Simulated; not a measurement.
Reactions of C$_{2}$H$_{8}$GeSe (`[CH3][GeH2][Se]C`).

Calculated with an electronic-structure code (gas phase, PBE0-D4/def2-TZVP geometries, no zero-point term in ΔE). CBS: MP2 limit from def2 TZ/QZ plus the TZ coupled-cluster correction, frozen cores. This one scheme is used for every species. For Br, Ge, Se outer-core shells are correlated without core-valence functions, which leaves a few kJ/mol of doubt a bond. Scalar relativity is left out up to krypton. One conformer a species, not always the lowest.

**Question.** Order these by ΔE at CCSD(T)/CBS, lowest first. (An estimate is asked.)
A. `[CH3][GeH2][Se]C` + `COC=S` → `[CH3][GeH2][O]C=S` + dimethyl selenide
B. `[CH3][GeH2][Se]C` + `N#CCBr` → `[CH3][GeH2][CH2]Br` + `C[Se]C#N`
C. `[CH3][GeH2][Se]C` + `N=O` → `CN=O` + `C[Se][GeH3]`
D. `[CH3][GeH2][Se]C` + `O=C[SiH2]F` → `C[Se][GeH2][F]` + `C[SiH2]C=O`
E. `[CH3][GeH2][Se]C` + `CCl` → `[CH3][GeH2][CH2]Cl` + `C[SeH]`
F. `[CH3][GeH2][Se]C` + `[CH3][AlH][SiH2]C` → `[CH3][AlH][GeH2][CH3]` + `C[SiH2][Se]C`
G. `[CH3][GeH2][Se]C` + `[F][AlH][F]` → `C[Se][Al]([F])[F]` + `[CH3][GeH3]`

**Answer.** G (-11.4 kcal/mol), F (-7.2 kcal/mol), A (-4.7 kcal/mol), C (+5.0 kcal/mol), D (+13.7 kcal/mol), B (+15.7 kcal/mol), E (+18.6 kcal/mol).

Largest T1 diagnostic: 0.017, for `COC=S`.

Wall times of runs on species here: PBE0-D4/def2-TZVP vibrational analysis (18 runs), 4.3 s to 7.1 min each. They ran on 2 to 4 threads of various AMD EPYC, Arm Neoverse and Intel Xeon processors (where recorded). Some shared hosts; development build.
